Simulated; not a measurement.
Species: neutral fermium. Configuration: [Hg] 5f12 6p4 7s2 6d2 (not the ground configuration). Method: scalar-relativistic Kohn-Sham, BLYP, spin-polarised, spherical densities, finite nucleus; open shells are filled with parallel spins first (spin-orbit coupling, left out, can overturn this in heavy ions); Fermi nuclear charge, rms radius 5.89 fm (estimated from 0.836 A^(1/3) + 0.57 fm); computed with a radial shooting solver on a logarithmic mesh with Libxc functionals.

Normalised radial functions P(r) = r R(r), r in bohr:

r,7s down
0.0008282,0.0242
0.001159,0.0292
0.001609,0.0344
0.002251,0.0395
0.00315,0.0435
0.004409,0.0447
0.006169,0.0407
0.008633,0.0288
0.01198,0.0075
0.01677,-0.0230
0.02347,-0.0536
0.03284,-0.0652
0.04595,-0.0353
0.0643,0.0354
0.08998,0.0906
0.1249,0.0468
0.1748,-0.0832
0.2446,-0.1106
0.3422,0.0660
0.4789,0.1747
0.6702,-0.0356
0.9303,-0.2688
1.302,-0.1447
1.822,0.2543
2.549,0.5569
3.567,0.5653
4.992,0.3615
6.929,0.1497
9.697,0.0350
13.57,0.0040
18.99,0.0002

7s down: eigenvalue -4.601 eV, 6 radial nodes at r = 0.0131, 0.0551, 0.142, 0.309, 0.645, 1.49 bohr, <r> = 3.63 bohr, 90 % of the charge inside 5.39 bohr.

Time and hardware: the calculation behind this needed 0.44 s (wall time) on one thread (processor not recorded).
